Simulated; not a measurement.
Compare A (`[SiH3]N=C=CS`) with its isomer B (`C[SiH](S)C#N`).

Calculated with an electronic-structure code (gas phase, PBE0-D4/def2-TZVP geometries, no zero-point term in ΔE). CBS: MP2 limit from def2 TZ/QZ plus the TZ coupled-cluster correction, frozen cores. Functionals use def2-TZVPP. Each species was taken in one conformer, which may not be the lowest.

**Question.** Which is lower in electronic energy at CCSD(T)/CBS, and by how much? (Best estimate.)

**Answer.** The program gave: B, by 219.1 kJ/mol.

**Question.** Give E(B) − E(A) in kJ/mol with CCSD(T)/def2-TZVPP, MP2/def2-TZVPP, B2PLYP, PBE-D4, ωB97M-V, CCSD/def2-TZVPP, r2SCAN-D4. (An estimate is asked.)

**Answer.** The program gave: CCSD(T)/def2-TZVPP -220.1, MP2/def2-TZVPP -226.0, B2PLYP -202.9, PBE-D4 -183.0, ωB97M-V -208.3, CCSD/def2-TZVPP -221.9, r2SCAN-D4 -192.1. None reverses the order clearly.

Largest T1 diagnostic: 0.014.

From PBE to PBE0 (25 % exact exchange), in def2-TZVPP and without D4, E(B) − E(A) moves by −9.0 kJ/mol. In def2-TZVPP, CCSD(T) changes the Hartree–Fock value by −12.5 kJ/mol (the triples alone add +1.8 kJ/mol) and MP2 changes it by −18.4 kJ/mol.

Wall-clock times of runs on species here (10 atoms): PBE-D4/def2-TZVPP single point (2 runs), 2.3 to 2.4 s each; PBE0-D4/def2-TZVP vibrational analysis, 2.2 min. They ran on 4 threads of Arm Neoverse V1. The hosts were shared, so the times are rough. The program was a development build.
